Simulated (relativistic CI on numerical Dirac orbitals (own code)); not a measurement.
## Energy levels of Lu¹³⁺

Method of calculation: Dirac-Coulomb-Breit CI, KLI orbitals optimised for each configuration, model QED, unscaled Slater integrals (own radial code, finite nucleus).

CI space (outside the closed core [Ar] 3d10): 4s2 4p6 4d10 4f10 5s2, 4s2 4p6 4d10 4f12, 4s2 4p6 4d10 4f11 5s, 4s2 4p6 4d10 4f8 5s2 5p2, 4s2 4p6 4d10 4f10 5s 5p, 4s2 4p6 4d10 4f11 5p, 4s2 4p6 4d10 4f9 5s2 5d, 4s2 4p6 4d10 4f11 5d, 4s2 4p6 4d10 4f11 6s, 4s2 4p6 4d9 4f11 5s2, 4s2 4p6 4d10 4f9 5s2 6s, 4s2 4p6 4d10 4f10 5s 6s, 4s2 4p6 4d10 4f9 5s2 7s, 4s2 4p5 4d10 4f12 5s, 4p6 4d10 4f12 5s2. The list is cut by size and lacks configurations that can hold low levels.

The lowest level is 4s2 4p6 4d10 4f10 5s2 5I_8, with 91 % of that term; Hund's rules for 4s2 4p6 4d10 4f10 5s2 give 5I with J = 8, in agreement.

```tsv
No.	Configuration	Term	J	E (eV)	%	Lifetime (s)	jj configuration (%)
1	4s2 4p6 4d10 4f10 5s2	5I	8	0.0000	91		4f7/2^4 (61)
2	4s2 4p6 4d10 4f10 5s2	5I	7	1.2028	96	2.49e-02	4f5/2^5 4f7/2^5 (78)
3	4s2 4p6 4d10 4f10 5s2	5I	6	2.0053	93	5.11e-02	4f5/2^4 4f7/2^6 (58)
4	4s2 4p6 4d10 4f10 5s2	5I	5	2.5723	86	1.30e-01	4f5/2^4 4f7/2^6 (35)
5	4s2 4p6 4d10 4f10 5s2	5I	4	3.0477	86	2.65e-01	4f5/2^4 4f7/2^6 (38)
6	4s2 4p6 4d10 4f10 5s2	5F	5	3.5397	70	1.34e-01	4f7/2^4 (47)
7	4s2 4p6 4d10 4f10 5s2	5S	2	4.1029	52		4f7/2^4 (59)
8	4s2 4p6 4d10 4f10 5s2	3K	8	4.2094	69	8.70e-03	4f5/2^5 4f7/2^5 (40)
9	4s2 4p6 4d10 4f10 5s2	5F	4	4.3130	89	1.25e-01	4f5/2^5 4f7/2^5 (46)
10	4s2 4p6 4d10 4f10 5s2	5F	3	4.7781	86	2.22e-01	4f5/2^5 4f7/2^5 (69)
11	4s2 4p6 4d10 4f10 5s2	5F	2	4.7840	44	2.50e-01	4f5/2^5 4f7/2^5 (43)
12	4s2 4p6 4d10 4f10 5s2	5G	6	4.9998	56	1.26e-02	4f7/2^4 (44)
13	4s2 4p6 4d10 4f10 5s2	5F	1	5.0966	71	1.08e-01	4f5/2^5 4f7/2^5 (71)
14	4s2 4p6 4d10 4f10 5s2	3G	5	5.2878	38	1.60e-02	4f5/2^5 4f7/2^5 (46)
15	4s2 4p6 4d10 4f10 5s2	3K	7	5.3296	82	1.11e-02	4f5/2^5 4f7/2^5 (53)
16	4s2 4p6 4d10 4f10 5s2	3G	4	5.7601	44	2.40e-02	4f5/2^5 4f7/2^5 (55)
17	4s2 4p6 4d10 4f10 5s2	3L	9	5.8034	89	9.53e-02	4f5/2^5 4f7/2^5 (96)
18	4s2 4p6 4d10 4f10 5s2	3H	6	5.9448	53	8.73e-03	4f5/2^5 4f7/2^5 (61)
19	4s2 4p6 4d10 4f10 5s2	5G	5	6.2151	66	9.58e-03	4f5/2^5 4f7/2^5 (52)
20	4s2 4p6 4d10 4f10 5s2	3K	6	6.2181	87	2.65e-02	4f5/2^4 4f7/2^6 (47)
21	4s2 4p6 4d10 4f10 5s2	5F	2	6.2209	37	1.52e-02	4f5/2^4 4f7/2^6 (51)
22	4s2 4p6 4d10 4f10 5s2	3F	4	6.4297	28	1.04e-02	4f7/2^4 (44)
23	4s2 4p6 4d10 4f10 5s2	5G	3	6.5799	59	5.14e-02	4f5/2^5 4f7/2^5 (75)
24	4s2 4p6 4d10 4f10 5s2	5G	2	6.9151	40	2.55e-02	4f5/2^4 4f7/2^6 (41)
25	4s2 4p6 4d10 4f10 5s2	3M	10	6.9619	97	5.02e-01	4f5/2^5 4f7/2^5 (84)
26	4s2 4p6 4d10 4f10 5s2	3L	8	7.0504	64	1.09e-02	4f5/2^4 4f7/2^6 (72)
27	4s2 4p6 4d10 4f10 5s2	3P	1	7.2049	64	1.03e-02	4f5/2^4 4f7/2^6 (56)
28	4s2 4p6 4d10 4f10 5s2	3D	3	7.2224	63	9.94e-03	4f5/2^4 4f7/2^6 (70)
29	4s2 4p6 4d10 4f10 5s2	1L	8	7.3943	59	2.23e-02	4f5/2^4 4f7/2^6 (63)
30	4s2 4p6 4d10 4f10 5s2	3F	3	7.5926	48	3.29e-02	4f5/2^4 4f7/2^6 (49)
31	4s2 4p6 4d10 4f10 5s2	5G	4	7.7127	39	1.17e-02	4f5/2^4 4f7/2^6 (77)
32	4s2 4p6 4d10 4f10 5s2	3P	0	7.7218	98	5.81e-02	4f5/2^4 4f7/2^6 (77)
33	4s2 4p6 4d10 4f10 5s2	3L	7	7.8799	63	2.38e-02	4f5/2^3 4f7/2^7 (38)
34	4s2 4p6 4d10 4f10 5s2	3F	2	7.8848	33	1.23e-02	4f5/2^4 4f7/2^6 (55)
35	4s2 4p6 4d10 4f10 5s2	3G	5	7.9432	34	5.14e-03	4f5/2^3 4f7/2^7 (47)
36	4s2 4p6 4d10 4f10 5s2	3H	4	7.9494	33	7.15e-03	4f5/2^5 4f7/2^5 (45)
37	4s2 4p6 4d10 4f10 5s2	3I	7	8.0157	77	1.03e-02	4f5/2^4 4f7/2^6 (64)
38	4s2 4p6 4d10 4f10 5s2	3M	9	8.1719	89	2.50e-02	4f5/2^4 4f7/2^6 (96)
39	4s2 4p6 4d10 4f10 5s2	3P	2	8.1744	36	9.75e-03	4f5/2^4 4f7/2^6 (52)
40	4s2 4p6 4d10 4f10 5s2	3I	5	8.2867	56	1.03e-02	4f5/2^5 4f7/2^5 (45)
41	4s2 4p6 4d10 4f10 5s2	3I	6	8.3762	85	2.06e-02	4f5/2^4 4f7/2^6 (47)
42	4s2 4p6 4d10 4f10 5s2	3F	4	8.4303	74	4.24e-03	4f5/2^4 4f7/2^6 (54)
43	4s2 4p6 4d10 4f10 5s2	3D	1	8.8191	51	7.25e-03	4f5/2^3 4f7/2^7 (67)
44	4s2 4p6 4d10 4f10 5s2	3G	3	8.9938	40	1.13e-02	4f5/2^3 4f7/2^7 (66)
45	4s2 4p6 4d10 4f10 5s2	5D	4	9.2413	47	1.23e-02	4f5/2^4 4f7/2^6 (53)
```

Energies count from the lowest computed level; lifetimes are radiative, by E1, M1, E2, M2 decay to levels of this space only; some are left blank where a channel outside the calculation adds to the decay or the decay crosses a small, uncertain gap. Filled j subshells are mostly left out of the jj labels.

The mean weight of the leading LS term, summed over parents, in these 45 levels is 64 %, and that of the leading jj configuration (from the same eigenvectors) 58 %.

At this charge energies of transitions that change n are usually good to better than 1 %, and those within a shell (Δn = 0) to a few per cent. Terms inside the open d or f shell come out 10 to 20 % too wide with unscaled integrals. Levels and lines within the n = 5 or 6 shells can be off by up to 10 % or somewhat more, and those that change n by about 2 %, since core polarisation is missing.

Landé's interval rule says that E(J) − E(J−1) = AJ with one A. For the ground term the intervals give A = -766.9, -762.2, -924.7, -1212.6 cm⁻¹ for J = 5, 6, 7, 8; the multiplet is inverted.

LS names give the leading component of a level, which can be under half, so a name can repeat, a term be missing and a line seem to break the LS rules.

Run time: the run behind this took 24 s on one thread (processor not recorded).
